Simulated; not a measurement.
Isolated molecules relaxed with PBE0-D4/def2-TZVP; ΔE leaves out vibrations. CCSD(T)/CBS is the MP2 limit (def2-TZVPP, def2-QZVPP) plus CCSD(T) − MP2 in def2-TZVPP, frozen cores. DFT in def2-TZVPP. def2 core potentials past Kr. For I outer-core shells are correlated without core-valence functions, which leaves a few kJ/mol of doubt a bond. Each species was taken in one conformer, which may not be the lowest.

`CC[O][AlH][I]` + `BN[SiH2]Cl` → `BN(CC)[SiH2]Cl` + `[OH][AlH][I]`  (substitution at a C–O bond)

| level | ΔE (eV) |
| --- | --- |
| PBE0-D4 | -0.18 |
| ωB97X-V | -0.15 |
| r2SCAN | -0.14 |
| PBE0 | -0.14 |
| SCS-MP2/def2-TZVPP | -0.20 |
| CCSD(T)/def2-TZVPP | -0.20 |
| HF/def2-QZVPP | 0.01 |
| SCS-MP2/def2-QZVPP | -0.20 |

Question: What does CCSD(T)/CBS give? (Estimate.)

Answer: The calculation gave: -0.21 eV. The listed levels differ from it by 0.03, 0.06, 0.07, 0.07, 0.01, 0.01, 0.22, 0.01 eV.

Largest T1 diagnostic among the species: 0.011.

The D4 term adds −0.08 eV with B3LYP and −0.04 eV with PBE0; it sums over pairs of atoms, weighted by their polarisabilities, and B3LYP, whose exchange is more repulsive, gets the larger term. In def2-TZVPP, CCSD(T) changes the Hartree–Fock value by −0.21 eV (the triples alone add −0.03 eV) and MP2 changes it by −0.26 eV.

B3LYP here is the variant with VWN-RPA as its local correlation; programs differ in this.

CCSD(T)/CBS has its own doubt, a few kJ/mol and more with outer-core shells, so smaller differences from it don't rank the levels.

Wall times of runs on species here (5 to 15 atoms): PBE0-D4/def2-TZVPP single point (4 runs), 1.6 to 4.5 s each on 2 to 4 threads, plus one NVIDIA H100 GPU for one of the runs; PBE0-D4/def2-TZVP vibrational analysis (2 runs), 38 to 60 s each on 2 threads. They ran on various AMD EPYC, Arm Neoverse and Intel Xeon processors (where recorded). Some hosts and some GPUs were shared, and the program was a development build.
